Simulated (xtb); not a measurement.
xtb input (GFN2-xTB):

```bash
xtb mol.xyz --gfn 2 --sp --chrg 1 --uhf 0
```
mol.xyz:
```
3

In     0.77967046     0.38191911     0.25390237
I     -0.74758679     1.64310339    -1.66557149
I      0.02675938    -1.99619842     1.43083156
```

Output:

```
-----------------------------------------------------------
     |                   =====================                   |
     |                           x T B                           |
     |                   =====================                   |
     |                         S. Grimme                         |
     |          Mulliken Center for Theoretical Chemistry        |
     |                    University of Bonn                     |
      -----------------------------------------------------------

   xtb is free software: you can redistribute it and/or modify it under
   the terms of the GNU Lesser General Public License as published by
   the Free Software Foundation, either version 3 of the License, or
   (at your option) any later version.

   xtb is distributed in the hope that it will be useful,
   but WITHOUT ANY WARRANTY; without even the implied warranty of
   MERCHANTABILITY or FITNESS FOR A PARTICULAR PURPOSE.  See the
   GNU Lesser General Public License for more details.

   Cite this work as:
   * C. Bannwarth, E. Caldeweyher, S. Ehlert, A. Hansen, P. Pracht,
     J. Seibert, S. Spicher, S. Grimme, WIREs Comput. Mol. Sci., 2020, 11,
     e01493. DOI: 10.1002/wcms.1493

   for GFN2-xTB:
   * C. Bannwarth, S. Ehlert and S. Grimme., J. Chem. Theory Comput., 2019,
     15, 1652-1671. DOI: 10.1021/acs.jctc.8b01176
   for GFN1-xTB:
   * S. Grimme, C. Bannwarth, P. Shushkov, J. Chem. Theory Comput., 2017,
     13, 1989-2009. DOI: 10.1021/acs.jctc.7b00118
   for GFN0-xTB:
   * P. Pracht, E. Caldeweyher, S. Ehlert, S. Grimme, ChemRxiv, 2019, preprint.
     DOI: 10.26434/chemrxiv.8326202.v1
   for GFN-FF:
   * S. Spicher and S. Grimme, Angew. Chem. Int. Ed., 2020, 59, 15665-15673.
     DOI: 10.1002/anie.202004239

   for ALPB and GBSA implicit solvation:
   * S. Ehlert, M. Stahn, S. Spicher, S. Grimme, J. Chem. Theory Comput.,
     2021, 17, 4250-4261. DOI: 10.1021/acs.jctc.1c00471

   for ddCOSMO and CPCM-X implicit solvation:
   * M. Stahn, S. Ehlert, S. Grimme, J. Phys. Chem. A,
     2023, XX, XXXX-XXXX. DOI: 10.1021/acs.jpca.3c04382

   for DFT-D4:
   * E. Caldeweyher, C. Bannwarth and S. Grimme, J. Chem. Phys., 2017,
     147, 034112. DOI: 10.1063/1.4993215
   * E. Caldeweyher, S. Ehlert, A. Hansen, H. Neugebauer, S. Spicher,
     C. Bannwarth and S. Grimme, J. Chem. Phys., 2019, 150, 154122.
     DOI: 10.1063/1.5090222
   * E. Caldeweyher, J.-M. Mewes, S. Ehlert and S. Grimme, Phys. Chem. Chem. Phys.
     2020, 22, 8499-8512. DOI: 10.1039/D0CP00502A

   for sTDA-xTB:
   * S. Grimme and C. Bannwarth, J. Chem. Phys., 2016, 145, 054103.
     DOI: 10.1063/1.4959605

   in the mass-spec context:
   * V. Asgeirsson, C. Bauer and S. Grimme, Chem. Sci., 2017, 8, 4879.
[...]
        11                         -0.3581946              -9.7470
        12                         -0.3142419              -8.5510
        13                         -0.2557155              -6.9584
       ...                                ...                  ...
        27                          1.3177348              35.8574
      -------------------------------------------------------------
                  HL-Gap            0.0248902 Eh            0.6773 eV
             Fermi-level           -0.6243221 Eh          -16.9887 eV

 SCC (total)                   0 d,  0 h,  0 min,  0.006 sec
 SCC setup                      ...        0 min,  0.000 sec (  2.177%)
 Dispersion                     ...        0 min,  0.000 sec (  0.670%)
 classical contributions        ...        0 min,  0.000 sec (  0.353%)
 integral evaluation            ...        0 min,  0.001 sec ( 15.386%)
 iterations                     ...        0 min,  0.004 sec ( 59.443%)
 molecular gradient             ...        0 min,  0.001 sec ( 20.010%)
 printout                       ...        0 min,  0.000 sec (  1.674%)

         :::::::::::::::::::::::::::::::::::::::::::::::::::::
         ::                     SUMMARY                     ::
         :::::::::::::::::::::::::::::::::::::::::::::::::::::
         :: total energy              -8.461538205935 Eh    ::
         :: gradient norm              0.014220069580 Eh/a0 ::
         :: HOMO-LUMO gap              0.677298035805 eV    ::
         ::.................................................::
         :: SCC energy                -8.469750508273 Eh    ::
         :: -> isotropic ES            0.112658255723 Eh    ::
         :: -> anisotropic ES          0.003621168624 Eh    ::
         :: -> anisotropic XC          0.006015312384 Eh    ::
         :: -> dispersion             -0.002654929855 Eh    ::
         :: repulsion energy           0.008212302338 Eh    ::
         :: add. restraining           0.000000000000 Eh    ::
         :: total charge               1.000000000004 e     ::
         :::::::::::::::::::::::::::::::::::::::::::::::::::::

           -------------------------------------------------
          |                Property Printout                |
           -------------------------------------------------

    * Orbital Energies and Occupations

         #    Occupation            Energy/Eh            Energy/eV
      -------------------------------------------------------------
         1        2.0000           -0.9618922             -26.1744
         2        2.0000           -0.9607744             -26.1440
         3        2.0000           -0.7905913             -21.5131
         4        2.0000           -0.6665016             -18.1364
         5        2.0000           -0.6446678             -17.5423
         6        2.0000           -0.6413171             -17.4511
         7        2.0000           -0.6408350             -17.4380
         8        2.0000           -0.6367779             -17.3276 (HOMO)
         9        0.0000           -0.6118876             -16.6503 (LUMO)
        10                         -0.4068486             -11.0709
        11                         -0.3581946              -9.7470
Note: The following floating-point exceptions are signalling: IEEE_DENORMAL
normal termination of xtb
        12                         -0.3142419              -8.5510
        13                         -0.2557155              -6.9584
        14                         -0.2499465              -6.8014
        15                         -0.2456365              -6.6841
        16                         -0.2312466              -6.2925
        17                         -0.2136438              -5.8135
        18                         -0.2121649              -5.7733
        19                         -0.2084778              -5.6730
       ...                                ...                  ...
        27                          1.3177348              35.8574
      -------------------------------------------------------------
                  HL-Gap            0.0248902 Eh            0.6773 eV
             Fermi-level           -0.6243221 Eh          -16.9887 eV

     #   Z          covCN         q      C6AA      α(0)
     1  49 In       1.688     0.596   349.787    41.837
     2  53 I        0.844     0.202   357.269    32.630
     3  53 I        0.844     0.202   357.269    32.630

 Mol. C6AA /au·bohr⁶  :       3165.464502
 Mol. C8AA /au·bohr⁸  :     344583.900723
 Mol. α(0) /au        :        107.096667

Wiberg/Mayer (AO) data.
largest (>0.10) Wiberg bond orders for each atom

 ---------------------------------------------------------------------------
     #   Z sym  total        # sym  WBO       # sym  WBO       # sym  WBO
 ---------------------------------------------------------------------------
     1  49 In   1.810 --     2 I    0.905     3 I    0.905
     2  53 I    1.448 --     1 In   0.905     3 I    0.544
     3  53 I    1.448 --     1 In   0.905     2 I    0.544
 ---------------------------------------------------------------------------

Topologies differ in total number of bonds
Writing topology from bond orders to xtbtopo.mol

molecular dipole:
                 x           y           z       tot (Debye)
 q only:        0.603       0.296       0.197
   full:        1.436       0.704       0.468       4.235
molecular quadrupole (traceless):
                xx          xy          yy          xz          yz          zz
 q only:       -2.674      -0.435       2.474       2.020      -5.739       0.199
  q+dip:        0.690       1.226       0.201       1.545      -1.369      -0.891
   full:        2.130       1.798      -0.878       1.082       0.859      -1.252

           -------------------------------------------------
          | TOTAL ENERGY               -8.461538205935 Eh   |
          | GRADIENT NORM               0.014220069580 Eh/α |
          | HOMO-LUMO GAP               0.677298035805 eV   |
           -------------------------------------------------

------------------------------------------------------------------------
------------------------------------------------------------------------
 total:
 SCF:
```
